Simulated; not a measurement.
Results of a calculation; reference values are marked as such.
Correlation energies from several functionals, in hartree. Species: Ne3+ [He] 2s2 2p3; Ag+ [Kr] 4d10; Mg2+ [Ne]; U82+ [Ne]; Fe3+ [Ar] 3d5. Code: a radial shooting solver on a logarithmic mesh with Libxc functionals. Model: non-relativistic Kohn-Sham, exchange-only PBE, spin-polarised, spherical densities, point nucleus. Every spin shell is full or empty, so the densities are truly spherical. Functionals are evaluated on that one density, not self-consistently.

functional	Ne3+	Ag+	Mg2+	U82+	Fe3+
PW92	-0.50989	-4.4087	-0.81710	-1.4946	-2.0219
VWN5	-0.51283	-4.4282	-0.82128	-1.4978	-2.0322
PZ	-0.50097	-4.4064	-0.81413	-1.5025	-2.0099
Wigner	-0.28104	-2.4680	-0.52791	-0.56072	-1.1356
Chachiyo	-0.49320	-4.3495	-0.80176	-1.4904	-1.9830
PBEsol	-0.24065	-2.7764	-0.43940	-0.54421	-1.1797
LYP	-0.22688	-2.3435	-0.41154	-0.50305	-1.0523
P86	-0.22182	-2.7755	-0.41715	-1.0452	-1.1605
PW91	-0.22477	-2.6506	-0.41099	-0.58582	-1.1214
OP (B88)	-0.22945	-2.2797	-0.41178	-0.52568	-1.0187
TPSS	-0.20413	-2.4554	-0.37644	-0.45558	-1.0290
revTPSS	-0.21110	-2.4847	-0.38607	-0.46056	-1.0458
r2SCAN	-0.20248	-2.4614	-0.36746	-0.44963	-1.0255
B95	-0.23373	-2.9783	-0.43413	-0.81431	-1.2251
Tao-Mo	-0.17212	-2.3685	-0.33693	-0.41702	-0.96779

Cost: 5 timed runs behind this took 0.12 to 0.31 s of wall time each (median 0.15 s), on one thread (processor not recorded).
